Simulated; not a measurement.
CH7Al2NSi, SMILES `[NH2][Al]1[CH2][Al]1[SiH3]`. The species carries charge 0 and has multiplicity 1. The structure was optimised at the PBE0-D4/def2-TZVP level. It is one conformer, not always the lowest.

```xyz
12

N     2.411    2.283    1.017
Al    1.180    1.050    0.723
C    -0.774    1.008    0.568
Al   -0.231   -0.793   -0.008
Si   -1.264   -2.562   -1.381
H     3.395    2.097    1.127
H     2.224    3.266    1.136
H    -0.885    0.800    1.662
H    -1.583    1.671    0.259
H    -0.561   -3.870   -1.255
H    -1.216   -2.168   -2.821
H    -2.697   -2.783   -1.027
```

Question: What is the dipole moment at r2SCAN/def2-TZVPP? (Estimate.)

Answer: Computed: 1.89 D, with components (0.87, 1.50, 0.75) D in this frame, pointing from negative to positive charge.

Question: And with PBE, B3LYP, ωB97M-V? (Estimate.)

Answer: The calculation gave: PBE 1.89 D, B3LYP 1.79 D, ωB97M-V 1.79 D.

Question: Give the Mulliken charges with r2SCAN, B3LYP, ωB97M-V in def2-TZVPP. (An estimate is asked.)

Answer: The calculation gave: 
| atom | r2SCAN | B3LYP | ωB97M-V |
| --- | --- | --- | --- |
| N1 | -0.47 | -0.40 | -0.36 |
| Al2 | 0.31 | 0.22 | 0.24 |
| C3 | -0.46 | -0.39 | -0.47 |
| Al4 | 0.32 | 0.25 | 0.26 |
| Si5 | 0.02 | 0.05 | -0.05 |
| H6 | 0.16 | 0.13 | 0.11 |
| H7 | 0.15 | 0.13 | 0.11 |
| H8 | 0.12 | 0.10 | 0.13 |
| H9 | 0.06 | 0.09 | 0.11 |
| H10 | -0.07 | -0.06 | -0.03 |
| H11 | -0.07 | -0.06 | -0.03 |
| H12 | -0.07 | -0.06 | -0.03 |

B3LYP here is the variant with VWN-RPA as its local correlation; programs differ in this.

Wall-clock times of runs on this molecule (12 atoms): PBE0-D4/def2-TZVPP single point, 3.8 s; B97M-V/def2-TZVPP single point, 13 s; wB97M-V/def2-TZVPP single point, 15 s; PBE0-D4/def2-TZVP relaxation, 2.3 min; PBE0-D4/def2-TZVP vibrational analysis, 3.6 min. They ran on 4 threads of Arm Neoverse V2 (where recorded). Some hosts were shared, so the times are rough. The program was a development build.
